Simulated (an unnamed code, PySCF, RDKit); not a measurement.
Constitutional and geometric isomers with formula CH4OS2. Isolated molecules, 0 K electronic values unless said otherwise. One relaxed conformer stands for each flexible species; it need not be the lowest. Strings in code marks are SMILES.

Quantity: electronic energy of isomers of CH4OS2 relative to `OCSS`, in kJ/mol. Force-field values (RDKit) are differences of steric energies, which aren't made for comparing isomers with other bonds.

Level 1: frozen-core MP2/cc-pVTZ // CAM-B3LYP-D3(BJ)/def2-TZVP (unnamed code)
Level 2: PBE/6-31G* // CAM-B3LYP-D3(BJ)/def2-TZVP (PySCF)
Level 3: HF/STO-3G // CAM-B3LYP-D3(BJ)/def2-TZVP (PySCF)
Level 4: MMFF94, relaxed from the DFT geometry (RDKit)

```tsv
species	level 2	level 3	level 4
`OC(S)S`	18.69	27.84	-126.6
```

**Question.** What does level 1 give for each?

**Answer.** 
- `OC(S)S`: 14.76
